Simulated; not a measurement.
Results of a calculation; reference values are marked as such.
Initial-state core-level shifts of neutral dubnium when its valence configuration changes from [Rn] 5f14 6d3 7s2. Level of theory: scalar-relativistic Kohn-Sham, PBE, spin-polarised, spherical densities, finite nucleus; open shells are filled with parallel spins first (spin-orbit coupling, left out, can overturn this in heavy ions); Fermi nuclear charge, rms radius 5.96 fm (estimated from 0.836 A^(1/3) + 0.57 fm) (a radial shooting solver on a logarithmic mesh with Libxc functionals). Shifts are changes of the shell-averaged eigenvalues in eV (positive: less bound); the change of the density at the nucleus, which sets a Mossbauer isomer shift, is in e/bohr^3, on a base of 2.137e+07.

5f12 6d3 7s2 7p2: 1s -20.050; 2s -20.884; 4p -21.545; 6s -14.726; density at nucleus +1220
5f13 6d3 7s2 7p1: 1s -9.740; 2s -10.133; 4p -10.466; 6s -7.261; density at nucleus +590
5f11 6d3 7s2 7p3: 1s -30.805; 2s -32.129; 4p -33.103; 6s -22.267; density at nucleus +1884
5f12 6d3 7s1 7p3: 1s -21.502; 2s -22.325; 4p -22.993; 6s -16.150; density at nucleus +448
5f13 6d4 7s2: 1s -6.356; 2s -6.693; 4p -7.051; 6s -3.828; density at nucleus +411
5f14 6d3.5 7s1.5: 1s +0.591; 2s +0.621; 4p +0.613; 6s +0.638; density at nucleus -295
5f14 6d4 7s1: 1s +1.184; 2s +1.242; 4p +1.226; 6s +1.277; density at nucleus -572
5f12 6d4 7s1 7p2: 1s -18.026; 2s -18.772; 4p -19.483; 6s -12.687; density at nucleus +359
5f13 6d4.5 7s1.5: 1s -5.633; 2s -5.938; 4p -6.307; 6s -3.067; density at nucleus +98

Timing: 10 timed runs behind this took 0.27 to 0.3 s of wall time each (median 0.28 s), on one thread (processor not recorded).
